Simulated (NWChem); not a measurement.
|  | SMILES | formula | geometry optimised at |
|---|---|---|---|
| A | Cl[SiH]1OCO1 | CH3ClO2Si | B3LYP/6-31G* (spherical d) |
| B | [Si@H](O)(Cl)C=O | CH3ClO2Si | B3LYP/6-31G* (spherical d) |
| C | O=CO[SiH2]Cl | CH3ClO2Si | B3LYP/6-31G* (spherical d) |
| D | B(C)(F)C(=O)O | C2H4BFO2 | B3LYP/6-31G* (spherical d) |

Task: Rank by dipole moment, lowest first, as NWChem gives it at B3LYP/def2-TZVP. Flexible species stand in one conformer each, which need not be the lowest.

Result: A (0.93 D), D (1.22 D), C (2.14 D), B (2.82 D)
